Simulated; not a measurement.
A set of 12 reactions (substitution), with CCSD(T)/CBS values in kJ/mol:

| reaction | ΔE |
| --- | --- |
| `BCC[SiH2]C` + `[AlH2][SH]` → `C[SiH2]C[S][AlH2]` + `BC` | 31.6 |
| `CCC(C)C(=O)O` + `CNN` → `CNNC` + `CCCC(=O)O` | 31.9 |
| `CCB(S)O[SiH3]` + `CC(C)S` → `CCSC(C)C` + `[SiH3]OBS` | 47.3 |
| `CO[SiH](Br)O[SiH3]` + `OB(O)F` → `COB(O)F` + `O[SiH](Br)O[SiH3]` | 0.4 |
| `C[SiH](C)[SiH2]Cl` + `NC(N)=S` → `CNC(N)=S` + `C[SiH2][SiH2]Cl` | 66.3 |
| `CCN(C)C` + `Sc1ccccc1` → `CSc1ccccc1` + `CN(C)C` | 5.1 |
| `CCC(C)CC` + `[CH3][Ge]([OH])([OH])[OH]` → `C[O][Ge]([CH3])([OH])[OH]` + `CCC(C)C` | 53.6 |
| `C[CH2][Ge][Cl]` + `C[O][GeH]([OH])[OH]` → `C[O][GeH]([OH])[O]C` + `[CH3][Ge][Cl]` | 47.2 |
| `CCNCN` + `N=C[SiH3]` → `NC/N=C/[SiH3]` + `CCN` | -9.6 |
| `CC(N)F` + `OCS` → `NC(F)OCS` + CH₄ | -2.0 |
| `CCCCCC(C#N)C#N` + `CCCCCS` → `CCCCCSCCCCC` + `N#CCC#N` | 14.1 |
| `C=CCC=O` + `OCCO` → `C=COCCO` + `CC=O` | 7.6 |

Program: an electronic-structure code. Geometries: PBE0-D4/def2-TZVP. ΔE: electronic, gas phase. CCSD(T)/CBS adds triple-zeta CCSD(T) − MP2 to the extrapolated MP2 energy (def2 sets, frozen cores). This one scheme is used for every species. DFT in def2-TZVPP. B3LYP here is the variant with VWN-RPA as its local correlation; programs differ in this. For Br, Ge outer-core shells are correlated without core-valence functions, which leaves a few kJ/mol of doubt a bond. Scalar relativity is left out up to krypton. One conformer a species, not always the lowest.

**Question.** Give the mean, mean absolute and largest difference (level minus CCSD(T)/CBS, kJ/mol) for: B3LYP-D4, ωB97M-V, B2PLYP, PBE, PBE0, B3LYP, HF/def2-TZVPP, MP2/def2-TZVPP, SCS-MP2/def2-TZVPP, CCSD/def2-TZVPP, MP2/def2-QZVPP, SCS-MP2/def2-QZVPP, HF/CBS(def2), MP2/CBS(def2). (Best estimate.)

**Answer.** The calculation gave: 
```json
{"level": "B3LYP-D4", "mean": "-4.1", "mean absolute": "4.4", "largest": "-9.6"}
{"level": "ωB97M-V", "mean": "-1.6", "mean absolute": "2.5", "largest": "-5.9"}
{"level": "B2PLYP", "mean": "-2.5", "mean absolute": "3.6", "largest": "-7.0"}
{"level": "PBE", "mean": "-3.9", "mean absolute": "3.9", "largest": "-9.0"}
{"level": "PBE0", "mean": "-2.0", "mean absolute": "2.8", "largest": "-6.7"}
{"level": "B3LYP", "mean": "-3.5", "mean absolute": "5.5", "largest": "-11.4"}
{"level": "HF/def2-TZVPP", "mean": "-1.5", "mean absolute": "7.8", "largest": "18.5"}
{"level": "MP2/def2-TZVPP", "mean": "0.0", "mean absolute": "1.8", "largest": "-3.5"}
{"level": "SCS-MP2/def2-TZVPP", "mean": "-0.8", "mean absolute": "1.7", "largest": "3.5"}
{"level": "CCSD/def2-TZVPP", "mean": "0.4", "mean absolute": "3.0", "largest": "6.9"}
{"level": "MP2/def2-QZVPP", "mean": "0.3", "mean absolute": "2.2", "largest": "-5.2"}
{"level": "SCS-MP2/def2-QZVPP", "mean": "-0.5", "mean absolute": "1.1", "largest": "2.5"}
{"level": "HF/CBS(def2)", "mean": "-1.6", "mean absolute": "7.7", "largest": "18.2"}
{"level": "MP2/CBS(def2)", "mean": "0.5", "mean absolute": "2.9", "largest": "-6.4"}
```

The largest T1 diagnostic in the set is 0.016, for `NC(N)=S` (customary mark 0.02).

CCSD(T)/CBS is a level of theory with its own doubt, and the functionals carry their triple-zeta basis error, so these figures describe this set and don't rank the functionals.

Wall-clock times of runs on species here (5 to 33 atoms): PBE0-D4/def2-TZVPP single point (48 runs), 0.25 to 21 s each on 2 to 11 threads, plus one NVIDIA H100 GPU for 16 of the runs; B97M-V/def2-TZVPP single point (31 runs), 1 to 20 s each on 2 to 11 threads, plus one NVIDIA H100 GPU for 7 of the runs; wB97M-V/def2-TZVPP single point (48 runs), 0.9 to 28 s each on 2 to 11 threads, plus one NVIDIA H100 GPU for 16 of the runs; PBE0-D4/def2-TZVP relaxation (48 runs), 0.85 s to 4.5 min each on 2 to 11 threads, plus one NVIDIA H100 GPU for 17 of the runs; CCSD(T)/def2-QZVPP single point (5 runs), 4.8 to 59 s each on 2 threads, plus one NVIDIA H100 GPU for 3 of the runs; PBE0-D4/def2-TZVP vibrational analysis (25 runs), 1.7 s to 7.8 min each on 2 to 4 threads, plus one NVIDIA H100 GPU for 2 of the runs. They ran on various AMD EPYC, Arm Neoverse and Intel Xeon processors (where recorded). Some hosts and some GPUs were shared, so the times are rough. The program was a development build.
